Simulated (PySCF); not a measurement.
Molfile (atoms numbered from 1):
```
BBrO
     RDKit          3D

  3  2  0  0  0  0  0  0  0  0999 V2000
   -1.4106    0.2930   -0.0315 O   0  0  0  0  0  0  0  0  0  0  0  0
   -0.2217    0.1098   -0.0410 B   0  0  0  0  0  0  0  0  0  0  0  0
    1.5907   -0.1747   -0.0549 Br  0  0  0  0  0  0  0  0  0  0  0  0
  1  2  2  0
  2  3  1  0
M  END
```

Geometry: PBE0-D3(BJ)/def2-TZVP; GIAO absolute shieldings from PySCF, gas phase, non-relativistic, averaged over equivalent atoms.

At KT3/pcSseg-2 (135 basis functions, 4.4 s wall time on 1 thread of an AMD EPYC 9R45, shared host):
| atoms | σ (ppm) |
| --- | --- |
| O1 | 73.4 |
| B2 | 87.7 |
| Br3 | 2729.9 |

Question: What do these become at wB97X-D/pcSseg-2?

Answer: 
| atoms | σ at wB97X-D/pcSseg-2 | change |
| --- | --- | --- |
| O1 | 70.7 | -2.7 |
| B2 | 81.3 | -6.4 |
| Br3 | 2763.0 | +33.1 |

The largest change is at Br3 (bromine bonded to B). Cost: 135 basis functions, 3.4 s wall time on 1 thread of an AMD EPYC 9R45, shared host.

Relativistic effects, spin–orbit coupling among them, are left out; they matter for Br and for the light atoms bonded to it.
